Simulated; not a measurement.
Cf II, 97 electrons, occupied as [Rn] 5f10 7s1.

Calculated with a radial shooting solver on a logarithmic mesh with Libxc functionals: Dirac Kohn-Sham, PBE, spin-unpolarised, spherical densities, finite nucleus; open shells fill j = l - 1/2 first; Fermi nuclear charge, rms radius 5.84 fm (estimated from 0.836 A^(1/3) + 0.57 fm).

Energy parts (hartree):
total: -33075.4095
kinetic: 41981.3866
electron-nucleus: -86725.2813
Hartree: 12207.6323
exchange-correlation: -539.1472

Orbitals (lengths in bohr, moments of r in powers of bohr):
\begin{tabular}{lrrrr}
orbital & occ. & eigenvalue (hartree) & <r^2> & <r^4> \\ \hline
1s1/2 & 2 & -4965.308 & 0.0002182 & 1.392e-07 \\
2s1/2 & 2 & -950.5030 & 0.003177 & 0.00001824 \\
2p1/2 & 2 & -919.8845 & 0.002152 & 0.00001018 \\
2p3/2 & 4 & -726.3694 & 0.003309 & 0.00002157 \\
3s1/2 & 2 & -244.8469 & 0.02061 & 0.0006474 \\
3p1/2 & 2 & -230.5658 & 0.01836 & 0.0005408 \\
3p3/2 & 4 & -185.2431 & 0.02440 & 0.0009324 \\
3d3/2 & 4 & -162.6350 & 0.01816 & 0.0005801 \\
3d5/2 & 6 & -153.7922 & 0.01974 & 0.0006749 \\
4s1/2 & 2 & -64.75452 & 0.09429 & 0.01272 \\
4p1/2 & 2 & -58.13035 & 0.09317 & 0.01271 \\
4p3/2 & 4 & -45.94201 & 0.1192 & 0.02064 \\
4d3/2 & 4 & -35.43014 & 0.1167 & 0.02086 \\
4d5/2 & 6 & -33.24226 & 0.1247 & 0.02373 \\
4f5/2 & 6 & -19.39399 & 0.1142 & 0.02274 \\
4f7/2 & 8 & -18.79442 & 0.1179 & 0.02418 \\
5s1/2 & 2 & -14.89835 & 0.3898 & 0.2123 \\
5p1/2 & 2 & -12.19417 & 0.4168 & 0.2470 \\
5p3/2 & 4 & -9.10004 & 0.5342 & 0.4067 \\
5d3/2 & 4 & -5.13088 & 0.6534 & 0.6426 \\
5d5/2 & 6 & -4.67126 & 0.7026 & 0.7452 \\
5f5/2 & 6 & -0.41430 & 1.732 & 7.250 \\
5f7/2 & 4 & -0.35515 & 1.902 & 9.224 \\
6s1/2 & 2 & -2.28840 & 1.913 & 5.300 \\
6p1/2 & 2 & -1.49472 & 2.407 & 8.740 \\
6p3/2 & 4 & -1.02151 & 3.412 & 17.94 \\
7s1/2 & 1 & -0.34302 & 14.50 & 316.6 \\
\end{tabular}

The highest occupied level is 7s1/2 at -9.334 eV. The electron density at the nucleus is 1.028e+07 e/bohr^3.

Cost: the run behind this took 0.17 s of wall time on one thread (processor not recorded).
